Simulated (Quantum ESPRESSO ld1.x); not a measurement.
Input file for ld1.x (Quantum ESPRESSO 7.5):

```
 &input
    atom='I',
    iswitch=1,
    rel=2,
    dft='PBESOL',
    config='[Kr] 4d10 5s2 5p4',
    cau_fact=171.295,
    rel_dist='average',
    verbosity='high',
    lsmall=.true.,
    prefix='ld1',
    max_out_wfc=37,
    file_charge='ld1.rho',
 /
```

Output (excerpt):

```
     Program LD1 v.7.5 starts

     --------------------------- All-electron run ----------------------------

     dirac relativistic calculation

     atomic number is 53.00
     dft =PBESOL   lsd =0 sic =0 latt =0  beta=0.20 tr2=1.0E-14
     Exchange-correlation= PBESOL
                           (   1   4  10   8   0   0   0)
     mesh =2073 r(mesh) = 100.05380 a.u. xmin = -8.00 dx = 0.00800
     1 Ry =  13.60569312 eV, c = 171.29500000

     n l j   nl                  e(Ry)          e(Ha)          e(eV)
     Spin orbit split results
     1 0 0.5 1S 1( 2.00)   -2385.575498840   -1192.787749420 -32457.4081590
     2 0 0.5 2S 1( 2.00)    -365.678088341    -182.839044170  -4975.3038518
     2 1 0.5 2P 1( 2.00)    -343.391237729    -171.695618865  -4672.0758017
     2 1 1.5 2P 1( 4.00)    -329.829774910    -164.914887455  -4487.5627003
     3 0 0.5 3S 1( 2.00)     -74.291590616     -37.145795308  -1010.7885835
     3 1 0.5 3P 1( 2.00)     -65.015108361     -32.507554180   -884.5756127
     3 1 1.5 3P 1( 4.00)     -62.470915893     -31.235457946   -849.9601108
     4 0 0.5 4S 1( 2.00)     -13.562831030      -6.781415515   -184.5317169
     4 1 0.5 4P 1( 2.00)     -10.322657159      -5.161328579   -140.4469055
     4 1 1.5 4P 1( 4.00)      -9.825927118      -4.912963559   -133.6885490
     3 2 1.5 3D 1( 4.00)     -45.778642498     -22.889321249   -622.8501614
     3 2 2.5 3D 1( 6.00)     -45.222617623     -22.611308812   -615.2850576
     4 2 1.5 4D 1( 4.00)      -4.500820740      -2.250410370    -61.2367858
     4 2 2.5 4D 1( 6.00)      -4.419637181      -2.209818591    -60.1322272
     5 0 0.5 5S 1( 2.00)      -1.888721473      -0.944360737    -25.6973648
     5 1 0.5 5P 1( 1.33)      -1.165973381      -0.582986690    -15.8638760
     5 1 1.5 5P 1( 2.67)      -1.113542398      -0.556771199    -15.1505161
     Averaged results
     1 0     1S 1( 2.00)   -2385.575498840   -1192.787749420 -32457.4081590
     2 0     2S 1( 2.00)    -365.678088341    -182.839044170  -4975.3038518
     2 1     2P 1( 6.00)    -334.350262516    -167.175131258  -4549.0670674
     3 0     3S 1( 2.00)     -74.291590616     -37.145795308  -1010.7885835
     3 1     3P 1( 6.00)     -63.318980049     -31.659490024   -861.4986114
     4 0     4S 1( 2.00)     -13.562831030      -6.781415515   -184.5317169
     4 1     4P 1( 6.00)      -9.991503798      -4.995751899   -135.9413345
     3 2     3D 1(10.00)     -45.445027573     -22.722513787   -618.3110991
     4 2     4D 1(10.00)      -4.452110605      -2.226055302    -60.5740506
     5 0     5S 1( 2.00)      -1.888721473      -0.944360737    -25.6973648
     5 1     5P 1( 4.00)      -1.131019392      -0.565509696    -15.3883028

     final scf error:  8.2E-15 reached in  27 iterations

     Etot =  -14081.154616 Ry,   -7040.577308 Ha, -191583.868524 eV

     Ekin =   14594.456497 Ry,    7297.228249 Ha,  198567.696400 eV
     Encl =  -33883.986384 Ry,  -16941.993192 Ha, -461015.120523 eV
     Eh   =    5560.810937 Ry,    2780.405469 Ha,   75658.687126 eV
     Exc  =    -352.435667 Ry,    -176.217833 Ha,   -4795.131527 eV

     normalization and overlap integrals

     s(1S/1S) =  1.000000  <r> =   0.0278  <r2> =    0.0010  r(max) =   0.0181
     LC norm =  0.97597563 + SC norm =  0.02402437 =  1.00000000
     s(2S/2S) =  1.000000  <r> =   0.1193  <r2> =    0.0168  r(max) =   0.1012
     LC norm =  0.99489467 + SC norm =  0.00510533 =  1.00000000
     s(2P/2P) =  1.000000  <r> =   0.1009  <r2> =    0.0125  r(max) =   0.0784
     LC norm =  0.99487490 + SC norm =  0.00512510 =  1.00000000
     s(2P/2P) =  1.000000  <r> =   0.1045  <r2> =    0.0133  r(max) =   0.0816
     LC norm =  0.99503862 + SC norm =  0.00496138 =  1.00000000
     s(3S/3S) =  1.000000  <r> =   0.3192  <r2> =    0.1164  r(max) =   0.2910
     LC norm =  0.99848926 + SC norm =  0.00151074 =  1.00000000
     s(3P/3P) =  1.000000  <r> =   0.3094  <r2> =    0.1111  r(max) =   0.2774
     LC norm =  0.99852479 + SC norm =  0.00147521 =  1.00000000
     s(3P/3P) =  1.000000  <r> =   0.3167  <r2> =    0.1163  r(max) =   0.2841
     LC norm =  0.99856949 + SC norm =  0.00143051 =  1.00000000
     s(4S/4S) =  1.000000  <r> =   0.7511  <r2> =    0.6374  r(max) =   0.6905
     LC norm =  0.99956774 + SC norm =  0.00043226 =  1.00000000
     s(4P/4P) =  1.000000  <r> =   0.7845  <r2> =    0.7015  r(max) =   0.7073
     LC norm =  0.99960709 + SC norm =  0.00039291 =  1.00000000
     s(4P/4P) =  1.000000  <r> =   0.8024  <r2> =    0.7337  r(max) =   0.7245
     LC norm =  0.99962126 + SC norm =  0.00037874 =  1.00000000
     s(3D/3D) =  1.000000  <r> =   0.2874  <r2> =    0.0978  r(max) =   0.2308
     LC norm =  0.99864298 + SC norm =  0.00135702 =  1.00000000
     s(3D/3D) =  1.000000  <r> =   0.2897  <r2> =    0.0993  r(max) =   0.2326
     LC norm =  0.99865652 + SC norm =  0.00134348 =  1.00000000
     s(4D/4D) =  1.000000  <r> =   0.9141  <r2> =    0.9780  r(max) =   0.7724
     LC norm =  0.99971162 + SC norm =  0.00028838 =  1.00000000
     s(4D/4D) =  1.000000  <r> =   0.9213  <r2> =    0.9937  r(max) =   0.7786
     LC norm =  0.99971548 + SC norm =  0.00028452 =  1.00000000
     s(5S/5S) =  1.000000  <r> =   1.9485  <r2> =    4.2827  r(max) =   1.7189
     LC norm =  0.99992417 + SC norm =  0.00007583 =  1.00000000
     s(5P/5P) =  1.000000  <r> =   2.2854  <r2> =    5.9465  r(max) =   1.9537
     LC norm =  0.99994534 + SC norm =  0.00005466 =  1.00000000
     s(5P/5P) =  1.000000  <r> =   2.3448  <r2> =    6.2593  r(max) =   2.0011
     LC norm =  0.99994801 + SC norm =  0.00005199 =  1.00000000

     LC charge = 51.88007288 + SC charge =  0.11992712 = 52.00000000

     ------------------------ End of All-electron run ------------------------
```

Run on one thread of a shared host, so times are rough (Intel(R) Xeon(R) Processor @ 2.60GHz): 0.52 s of CPU time, 1.5 s wall, 27 iterations on 2073 mesh points.
